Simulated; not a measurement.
Problem. Isoelectronic series with 11 electrons, all held in the configuration [Ne] 3s1, which need not be the ground one along the series. Method: Dirac Kohn-Sham, BLYP, spin-unpolarised, spherical densities, point nucleus; computed with a radial shooting solver on a logarithmic mesh with Libxc functionals. Total energies (hartree) and mean radii <r> (bohr) (* marks an orbital that is empty in some or all of the ions):

| ion | E (hartree) | 3p1/2* | 3s1/2 | 2p3/2 | 2p1/2 |
|---|---|---|---|---|---|
| Bi72+ | -14686.0184 | 0.1461 | 0.1566 | 0.06171 | 0.05303 |
| At74+ | -15508.1257 | 0.1413 | 0.1516 | 0.06008 | 0.05114 |
| Fr76+ | -16361.2578 | 0.1368 | 0.1469 | 0.05852 | 0.04933 |
| Ac78+ | -17246.7171 | 0.1324 | 0.1423 | 0.05704 | 0.04759 |
| Pa80+ | -18165.9425 | 0.1282 | 0.1379 | 0.05562 | 0.04590 |
| Np82+ | -19120.5300 | 0.1242 | 0.1337 | 0.05426 | 0.04427 |
| Am84+ | -20112.2570 | 0.1203 | 0.1296 | 0.05296 | 0.04269 |
| Bk86+ | -21143.1126 | 0.1165 | 0.1257 | 0.05172 | 0.04116 |
| Es88+ | -22215.3343 | 0.1129 | 0.1219 | 0.05052 | 0.03967 |
| Md90+ | -23331.4532 | 0.1094 | 0.1182 | 0.04937 | 0.03821 |
| Lr92+ | -24494.3514 | 0.1060 | 0.1146 | 0.04827 | 0.03679 |
| Db94+ | -25707.3339 | 0.1026 | 0.1111 | 0.04721 | 0.03541 |
| Mt98+ | -28299.4713 | 0.09619 | 0.1044 | 0.04520 | 0.03271 |
| Rg100+ | -29688.3375 | 0.09308 | 0.1012 | 0.04425 | 0.03139 |
| Mc104+ | -32683.3026 | 0.08701 | 0.09484 | 0.04245 | 0.02881 |
| Ts106+ | -34306.3000 | 0.08404 | 0.09174 | 0.04159 | 0.02753 |

Estimate the row of Bh96+.

Solution. E (hartree) -26974.2214; 3p1/2* 0.09937; 3s1/2 0.1077; 2p3/2 0.04618; 2p1/2 0.03405.

Timing: 17 timed runs behind this took 0.04 s of wall time each, on one thread (processor not recorded).
